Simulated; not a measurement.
All-electron atom: Cr in [Ar] 3d4.75 4s1 5s0.25 (fractional occupations, a model configuration).

Calculated with a radial shooting solver on a logarithmic mesh with Libxc functionals: non-relativistic Kohn-Sham, LDA (Slater exchange, Perdew-Wang correlation), spin-unpolarised, spherical densities, point nucleus.

Energy parts (hartree):
total: -1041.98800
kinetic: 1040.61173
electron-nucleus: -2476.65952
Hartree: 440.22215
exchange-correlation: -46.16236

Orbitals (lengths in bohr, moments of r in powers of bohr; r(max) is where P^2 peaks):
| orbital | occ. | eigenvalue (hartree) | r(max) | <1/r> | <r^4> |
|---|---|---|---|---|---|
| 1s | 2 | -213.9507 | 0.04232 | 23.48 | 0.00007857 |
| 2s | 2 | -24.18564 | 0.2466 | 4.966 | 0.01891 |
| 2p | 6 | -20.59816 | 0.1987 | 4.920 | 0.01441 |
| 3s | 2 | -2.71921 | 0.7838 | 1.549 | 1.511 |
| 3p | 6 | -1.72357 | 0.7994 | 1.422 | 2.207 |
| 3d | 4.75 | -0.18079 | 0.8281 | 0.9973 | 26.37 |
| 4s | 1 | -0.18814 | 2.692 | 0.3937 | 275.6 |
| 4p | 0 | -0.06713 | 3.633 | 0.2722 | 1551 |
| 4d | 0 | -0.00528 | 14.40 | 0.07188 | 156600 |
| 5s | 0.25 | -0.02484 | 10.48 | 0.1054 | 37240 |

The highest occupied level is 5s at -0.676 eV. The configuration is held as typed, so some empty levels lie below it. The electron density at the nucleus is 9277 e/bohr^3. The density falls to 0.001 e/bohr^3 at r = 4.35 bohr. Virial ratio -V/T = 2.00132.

The run behind this needed 0.11 s of wall time on one thread (processor not recorded).
